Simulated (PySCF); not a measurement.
Members of one series of related molecules.

All values: CAM-B3LYP/def2-SVPD (PySCF) at GFN2-xTB geometries, gas phase, one conformer each. Core orbitals are frozen in the response; Δα² is half the sum of the squared differences of the principal polarisabilities.

Question: Rank by polarisability anisotropy Δα, highest first.
A. `[N:1]#[C:2][SiH2:3][SiH2:4][C@H:5]([F:6])[SiH3:7]` with C2–Si3–Si4–C5 90°, Si3–Si4–C5–F6 54°
B. `[CH3:1][C@H:2]([F:3])[CH2:4][SiH2:5][C:6]#[N:7]` with C1–C2–C4–Si5 169°, C2–C4–Si5–C6 174°
C. `[N:1]#[C:2][SiH2:3][CH2:4][C@H:5]([F:6])[SiH3:7]` with C2–Si3–C4–C5 -62°, Si3–C4–C5–F6 -57°
D. `[N:1]#[C:2][SiH2:3][CH2:4][CH2:5][F:6]` with C2–Si3–C4–C5 -62°, Si3–C4–C5–F6 -58°
E. `[N:1]#[C:2][SiH2:3]/[CH:4]=[C:5](\[F:6])[SiH3:7]` with C2–Si3–C4–C5 180°
F. `[N:1]#[C:2][SiH2:3][CH2:4][C@@H:5]([F:6])[SiH2:7][NH2:8]` with C2–Si3–C4–C5 64°, Si3–C4–C5–F6 55°, C4–C5–Si7–N8 -59°, C5–Si7–N8–H -45° and 177°

Answer: E (7.51 Å³), B (4.24 Å³), F (4.00 Å³), C (3.65 Å³), A (2.86 Å³), D (2.16 Å³).

Question: Rank by HOMO energy, lowest first.
A. `[C@@H]([SiH3])(C[SiH2]C#N)Cl`
B. `[SiH2]([SiH2]C#N)[C@H](F)[SiH3]`
C. `N#CCC[C@@H](F)[SiH3]`
D. `N#C[SiH2]C[C@H](F)[SiH3]`
E. `C([SiH2]C#N)[C@H]([SiH2]N)F`
F. `C[C@H](F)C[SiH2]C#N`

Answer: F (-10.59 eV), C (-10.12 eV), B (-9.94 eV), D (-9.78 eV), A (-9.56 eV), E (-9.23 eV).

Question: Rank by mean static polarisability, lowest first.
A. `N#C[SiH2]/C=C(\F)[SiH3]`
B. `C[C@H](F)C[SiH2]C#N`
C. `N#C[SiH2][SiH2][C@H](F)[SiH3]`
D. `C(#N)[SiH2]C[C@H](Cl)[SiH3]`
E. `N#C[SiH2]CCF`
F. `[C@H]([SiH2]N)(C[SiH2]C#N)F`

Answer: E (9.64 Å³), B (11.52 Å³), A (13.85 Å³), F (14.61 Å³), D (15.37 Å³), C (15.99 Å³).

All values together:

```csv
SMILES,change,formula,μ (D),HOMO (eV),LUMO (eV),α (Å³),Δα (Å³),electrons,α per electron (Å³)
N#C[SiH2]C[C@H](F)[SiH3],parent,C3H8FNSi2,3.80,-9.78,0.44,13.65,3.65,70,0.195
N#C[SiH2][SiH2][C@H](F)[SiH3],C replaced by Si,C2H8FNSi3,3.31,-9.94,0.00,15.99,2.86,78,0.205
N#C[SiH2]C[C@@H]([SiH3])Cl,F replaced by Cl,C3H8ClNSi2,3.97,-9.56,0.40,15.37,2.68,78,0.197
N#C[SiH2]CCF,terminal Si group replaced by H,C3H6FNSi,3.88,-10.68,0.46,9.64,2.16,54,0.179
N#C[SiH2]/C=C(\F)[SiH3],C-C bond made double,C3H6FNSi2,3.73,-9.65,-0.33,13.85,7.51,68,0.204
N#CCC[C@@H](F)[SiH3],Si replaced by C,C4H8FNSi,3.59,-10.12,0.86,11.56,2.98,62,0.186
C[C@H](F)C[SiH2]C#N,Si replaced by C,C4H8FNSi,3.96,-10.59,0.59,11.52,4.24,62,0.186
N#C[SiH2]C[C@@H](F)[SiH2]N,H on Si replaced by NH2,C3H9FN2Si2,4.71,-9.23,0.53,14.61,4.00,78,0.187
```

Conformers: `[N:1]#[C:2][SiH2:3][CH2:4][C@H:5]([F:6])[SiH3:7]` with C2–Si3–C4–C5 -62°, Si3–C4–C5–F6 -57°; `[N:1]#[C:2][SiH2:3][SiH2:4][C@H:5]([F:6])[SiH3:7]` with C2–Si3–Si4–C5 90°, Si3–Si4–C5–F6 54°; `[N:1]#[C:2][SiH2:3][CH2:4][C@@H:5]([SiH3:6])[Cl:7]` with C2–Si3–C4–C5 -51°, Si3–C4–C5–Si6 -177°; `[N:1]#[C:2][SiH2:3][CH2:4][CH2:5][F:6]` with C2–Si3–C4–C5 -62°, Si3–C4–C5–F6 -58°; `[N:1]#[C:2][SiH2:3]/[CH:4]=[C:5](\[F:6])[SiH3:7]` with C2–Si3–C4–C5 180°; `[N:1]#[C:2][CH2:3][CH2:4][C@@H:5]([F:6])[SiH3:7]` with C2–C3–C4–C5 67°, C3–C4–C5–F6 64°; `[CH3:1][C@H:2]([F:3])[CH2:4][SiH2:5][C:6]#[N:7]` with C1–C2–C4–Si5 169°, C2–C4–Si5–C6 174°; `[N:1]#[C:2][SiH2:3][CH2:4][C@@H:5]([F:6])[SiH2:7][NH2:8]` with C2–Si3–C4–C5 64°, Si3–C4–C5–F6 55°, C4–C5–Si7–N8 -59°, C5–Si7–N8–H -45° and 177°.

Question: Give the shifts from the parent, `N#C[SiH2]C[C@H](F)[SiH3]`.

Answer: 
```csv
SMILES,change in μ (D),change in HOMO (eV),change in LUMO (eV),change in mean α (Å³)
N#C[SiH2][SiH2][C@H](F)[SiH3],-0.49,-0.16,-0.44,+2.34
N#C[SiH2]C[C@@H]([SiH3])Cl,+0.17,+0.22,-0.04,+1.72
N#C[SiH2]CCF,+0.08,-0.90,+0.02,-4.01
N#C[SiH2]/C=C(\F)[SiH3],-0.07,+0.13,-0.77,+0.20
N#CCC[C@@H](F)[SiH3],-0.21,-0.34,+0.42,-2.09
C[C@H](F)C[SiH2]C#N,+0.16,-0.81,+0.15,-2.13
N#C[SiH2]C[C@@H](F)[SiH2]N,+0.91,+0.55,+0.09,+0.96
```

Question: How closely does the mean polarisability follow the number of electrons in this set?

Answer: The correlation coefficient is 0.97; α per electron runs from 0.179 to 0.205 Å³.

Cost: 8 timed runs behind this (TDDFT CAM-B3LYP/def2-SVPD; inputs of 12 to 17 atoms) took 48 s to 2.6 min of wall time each (median 93 s), on one thread of AMD EPYC or Arm Neoverse N1. The hosts were shared with other jobs.
